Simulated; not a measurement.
`BCCCO` + `C=CCN[SiH3]` → `BN([SiH3])CC=C` + `CCCO`  (ligand exchange at a B–C bond)

Computed with an electronic-structure code on PBE0-D4/def2-TZVP structures; ΔE is electronic, products minus reactants. CCSD(T)/CBS is the MP2 limit (def2-TZVPP, def2-QZVPP) plus CCSD(T) − MP2 in def2-TZVPP, frozen cores. Functionals use def2-TZVPP. Each species was taken in one conformer, which may not be the lowest.

| level | ΔE (kJ/mol) |
| --- | --- |
| revPBE-D4 | -146.8 |
| PBE0-D4 | -145.4 |
| PBE0 | -142.1 |
| SCS-MP2/def2-QZVPP | -150.5 |

What does CCSD(T)/CBS give? (An estimate is asked.)

The calculation gave: -149.1 kJ/mol. The listed levels differ from it by 2.3, 3.7, 7.0, -1.4 kJ/mol.

Largest T1 diagnostic among the species: 0.012.

In def2-TZVPP, CCSD(T) changes the Hartree–Fock value by −15.0 kJ/mol (the triples alone add −3.3 kJ/mol) and MP2 changes it by −17.8 kJ/mol. Leaving LDA and LC-ωPBE aside and taking each functional with its dispersion term where it has one, the values, not all of them listed here, spread over 7.7 kJ/mol, from BLYP-D4 to B97M-V. LDA lies −7.8 kJ/mol from PBE without D4. At CCSD(T), def2-SVP lies −14.3 kJ/mol from the extrapolated value and def2-TZVPP −2.4 kJ/mol.

CCSD(T)/CBS has its own doubt, a few kJ/mol and more with outer-core shells, so smaller differences from it don't rank the levels.

Wall times of runs on species here (12 to 16 atoms): BLYP-D4/def2-TZVPP single point (4 runs), 1.2 to 2.9 s each; CCSD(T)/def2-TZVPP single point (4 runs), 72 s to 6.2 min each. They ran on 2 to 4 threads of AMD EPYC 9R45 or Intel Xeon 6975P-C (where recorded). Some hosts were shared, so the times are rough. The program was a development build.
